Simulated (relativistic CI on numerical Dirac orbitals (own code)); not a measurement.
# Sg XXXI: computed level list

These numbers are calculated, not measured: Dirac-Coulomb-Breit CI, KLI orbitals optimised for each configuration, QED by a radiative potential, unscaled Slater integrals (own radial code, finite nucleus).

CI space (outside the closed core [Kr] 4d10): 4f14 5s2 5p6 5d8, 4f14 5s2 5p6 5d7 5f, 4f14 5s2 5p5 5d9, 4f14 5s2 5p6 5d7 6s, 4f14 5s2 5p6 5d7 5g, 4f14 5s2 5p5 5d8 5f, 4f14 5s 5p6 5d9, 4f14 5s2 5p6 5d7 6p, 4f14 5s2 5p6 5d6 5f 6s, 4f14 5s2 5p5 5d8 5g, 4f14 5s 5p6 5d8 5f, 4f14 5s2 5p6 5d6 6s 6p, 4f14 5s2 5p6 5d7 6d, 4f14 5s2 5p5 5d8 6s, 4f14 5s2 5p6 5d7 6f, 4f14 5s2 5p6 5d7 7p, 4f14 5s2 5p5 5d8 6d, 4f13 5s2 5p6 5d9, 4f14 5p6 5d9 5f, 4f14 5s2 5p6 5d6 6s2, 4f14 5s2 5p6 5d5 5f 6s2, 4f14 5s2 5p6 5d5 5g 6s2, 4f14 5s2 5p5 5d6 5f 6s2, 4f14 5p6 5d10, 4f14 5p5 5d10 5f, 4f14 5p6 5d9 6s, 4f14 5p5 5d10 6s, 4f14 5p5 5d9 5f 6s. Double excitations out of closed p, d and f shells are left out; levels of such configurations are missing from the list, as are those of other unlisted configurations, and high levels can miss mixing partners. These lack a partner that the ground configuration has and come out too high: 4f14 5s2 5p5 5d8 5g, 4f14 5s2 5p5 5d8 6d.

The lowest level is 4f14 5s2 5p6 5d8 3F_4, with 85 % of that term; Hund's rules for 4f14 5s2 5p6 5d8 give 3F with J = 4, in agreement.

| No. | Configuration | Term | J | E (cm⁻¹) | % | Landé g | Lifetime (s) |
| --- | --- | --- | --- | --- | --- | --- | --- |
| 1 | 4f14 5s2 5p6 5d8 | 3F | 4 | 0 | 85 | 1.210 |  |
| 2 | 4f14 5s2 5p6 5d8 | 1D | 2 | 21205 | 48 | 1.184 | 7.26e+01 |
| 3 | 4f14 5s2 5p6 5d8 | 3P | 0 | 74252 | 50 |  | 1.75e-01 |
| 4 | 4f14 5s2 5p6 5d8 | 3F | 3 | 205957 | 99 | 1.080 | 4.85e-06 |
| 5 | 4f14 5s2 5p6 5d8 | 3P | 2 | 228136 | 50 | 1.149 | 8.46e-06 |
| 6 | 4f14 5s2 5p6 5d8 | 3P | 1 | 237278 | 99 | 1.498 | 7.34e-06 |
| 7 | 4f14 5s2 5p6 5d8 | 1G | 4 | 241063 | 85 | 1.033 | 1.69e-05 |
| 8 | 4f14 5s2 5p6 5d8 | 3F | 2 | 430185 | 61 | 0.824 | 3.08e-06 |
| 9 | 4f14 5s2 5p6 5d8 | 1S | 0 | 491936 | 51 |  | 2.27e-06 |
| 10 | 4f14 5s2 5p5 5d9 | 1D° | 2 | 1389171 | 37 | 1.171 | 5.07e-11 |
| 11 | 4f14 5s2 5p5 5d9 | 3F° | 4 | 1391661 | 78 | 1.241 | 9.23e-11 |
| 12 | 4f14 5s2 5p5 5d9 | 3D° | 3 | 1392589 | 35 | 1.286 | 6.12e-11 |
| 13 | 5d7(2G) 5f | 3G° | 4 | 1409831 | 27 | 1.131 | 1.89e-10 |
| 14 | 5d7(4F) 5f | 5G° | 5 | 1413158 | 32 | 1.183 | 3.70e-09 |
| 15 | 5d7(2G) 5f | 3P° | 2 | 1422849 | 25 | 1.546 | 1.27e-09 |
| 16 | 5d7(4F) 5f | 5H° | 6 | 1427901 | 24 | 1.159 | 1.45e-04 |
| 17 | 5d7(2P) 5f | 3D° | 1 | 1430214 | 46 | 0.827 | 3.34e-10 |
| 18 | 5d7(4F) 5f | 3I° | 7 | 1433338 | 31 | 1.102 | 3.63e-02 |
| 19 | 5d7(2D) 5f | 3F° | 2 | 1433611 | 42 | 0.935 | 1.21e-10 |
| 20 | 5d7(2G) 5f | 3F° | 3 | 1440940 | 22 | 1.136 | 4.26e-11 |
| 21 | 5d7(2P) 5f | 3G° | 4 | 1444087 | 30 | 1.063 | 6.59e-10 |
| 22 | 5d7(2P) 5f | 3F° | 3 | 1451153 | 34 | 1.052 | 6.66e-10 |
| 23 | 5d7(2D) 5f | 3P° | 0 | 1463689 | 57 |  | 4.12e-09 |
| 24 | 5d7(4F) 5f | 3H° | 6 | 1465807 | 44 | 1.150 | 1.71e-05 |
| 25 | 5d7(4F) 5f | 5I° | 8 | 1468930 | 56 | 1.184 | 1.65e-03 |
| 26 | 5d7(2P) 5f | 3D° | 1 | 1476593 | 31 | 0.907 | 4.86e-11 |
| 27 | 4f14 5s2 5p6 5d7 5f | 3G° | 5 | 1478347 | 26 | 1.117 | 6.18e-09 |
| 28 | 5d7(2D) 5f | 3F° | 3 | 1478954 | 33 | 1.073 | 1.65e-10 |
| 29 | 5d7(4F) 5f | 5H° | 7 | 1480866 | 41 | 1.172 | 4.43e-04 |
| 30 | 5d7(4F) 5f | 3D° | 2 | 1481856 | 35 | 1.133 | 3.80e-10 |
| 31 | 5d7(2D) 5f | 3G° | 4 | 1488411 | 31 | 1.094 | 8.96e-10 |
| 32 | 5d7(2D) 5f | 3D° | 2 | 1491420 | 31 | 1.053 | 9.74e-11 |
| 33 | 5d7(2D) 5f | 3P° | 1 | 1495024 | 28 | 1.265 | 2.62e-11 |
| 34 | 5d7(2P) 5f | 3G° | 5 | 1503723 | 40 | 1.111 | 2.71e-09 |
| 35 | 5d7(2P) 5f | 3F° | 4 | 1516512 | 33 | 1.110 | 1.51e-09 |
| 36 | 4f14 5s2 5p6 5d7 5f | 3D° | 3 | 1521054 | 19 | 1.281 | 5.19e-12 |
| 37 | 5d7(2D) 5f | 3H° | 6 | 1525799 | 49 | 1.182 | 1.91e-04 |
| 38 | 5d7(2D) 5f | 3F° | 4 | 1539006 | 43 | 1.170 | 3.83e-11 |
| 39 | 5d7(2D) 5f | 3P° | 2 | 1546738 | 30 | 1.209 | 3.65e-09 |
| 40 | 5d7(4F) 5f | 5D° | 4 | 1547357 | 21 | 1.169 | 4.21e-12 |
| 41 | 4f14 5s2 5p6 5d7 5f | 3H° | 5 | 1550556 | 22 | 1.113 | 3.82e-12 |
| 42 | 5d7(2G) 5f | 3P° | 1 | 1555542 | 31 | 1.373 | 4.67e-12 |
| 43 | 5d7(2P) 5f | 3D° | 2 | 1556644 | 28 | 1.080 | 5.03e-12 |
| 44 | 5d7(2D) 5f | 3G° | 5 | 1559933 | 40 | 1.162 | 2.68e-10 |
| 45 | 5d7(2D) 5f | 3D° | 3 | 1564112 | 34 | 1.173 | 7.67e-11 |

Energies count from the lowest computed level; ° marks odd parity; lifetimes are radiative, by E1, M1, E2, M2, E3 decay to levels of this space only. Percentages are summed over parent terms; the parents shown are those of the largest component, closed shells are left out there.

The mean weight of the leading LS term, summed over parents, in these 45 levels is 42 %, and that of the leading jj configuration (from the same eigenvectors) 82 %, so jj coupling describes them better and the LS labels are nominal.

At this charge energies of transitions that change n are usually good to better than 1 %, and those within a shell (Δn = 0) to a few per cent. Terms inside the open d or f shell come out 10 to 20 % too wide with unscaled integrals.

LS names give the leading component of a level, which can be under half, so a name can repeat, a term be missing and a line seem to break the LS rules.

Run time: the run behind this took 7.8 s (wall time) on one thread of Intel Xeon 6975P-C (Granite Rapids). The host was shared with other jobs, which can slow a run.
